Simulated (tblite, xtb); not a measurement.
C2H6O2, charge +1, doublet, geometry from GFN2-xTB (a state made from the parent by changing its charge; the spin is typed, not shown lowest). Base run: GFN1-xTB (xtb).

Geometry (Å):
```xyz
10

O      1.2543    -0.2881     0.4790
C      0.6490     0.6569    -0.3197
C     -0.8373     0.3330    -0.4188
O     -1.2350    -0.7611     0.2641
H      2.2056    -0.1459     0.5882
H      0.7909     1.6830     0.0755
H      1.1007     0.6922    -1.3316
H     -1.4655     1.1979    -0.0991
H     -1.1612     0.2249    -1.4810
H     -0.4948    -1.1982     0.7348
```
Charge +1, spin multiplicity 2.
All else is at xtb's defaults.
Base energy -16.28485 Eh.

Programs used: tblite, xtb; a row that names a program was run with it.

Each row names what was changed in the base input (with any setting that the change needs).

```
change                                                         ΔE vs base (mEh)  G_solv (kcal/mol)  SCF cycles
-------------------------------------------------------------  ----------------  -----------------  ----------
base                                                                      0.000                  -          10
program = tblite; method = gfn1; option = (--efield, 0,0,0.1)             1.331                  -           -
alpb = benzene                                                          -76.984             -48.59          11
etemp = 10000                                                           -41.051                  -           9
gbsa = thf                                                               -100.8             -64.21          12
etemp = 5000                                                            -11.107                  -          10
etemp = 1000                                                             -0.027                  -          11
file = coord                                                              0.000                  -          10
program = tblite; method = gfn1                                           0.000                  -           -
program = tblite; method = gfn1; option = (--guess, eeq)                  0.000                  -           -
```

ALPB and GBSA are two models with their own fitted parameters for each solvent, which aren't always the measured dielectric constant.
